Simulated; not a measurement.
Fm3+, 97 electrons, occupied as [Rn] 5f11 (the NIST ground configuration). All-electron calculation, scalar-relativistic Kohn-Sham, LDA (Slater exchange, Perdew-Wang correlation), spin-polarised, spherical densities, finite nucleus; open shells are filled with parallel spins first (spin-orbit coupling, left out, can overturn this in heavy ions); Fermi nuclear charge, rms radius 5.89 fm (estimated from 0.836 A^(1/3) + 0.57 fm). Program: a radial shooting solver on a logarithmic mesh with Libxc functionals.

X-ray form factor f0, the Fourier transform of the density (f0(0) = 97):

sin(theta)/lambda (1/angstrom),f0 (electrons)
0.05,96.126
0.1,93.643
0.15,89.923
0.2,85.444
0.25,80.667
0.3,75.944
0.4,67.408
0.5,60.387
0.6,54.644
0.8,45.758
1,39.163
1.25,32.896
1.5,27.874
2,20.253

Time and hardware: the run behind this took 0.43 s on one thread (processor not recorded).
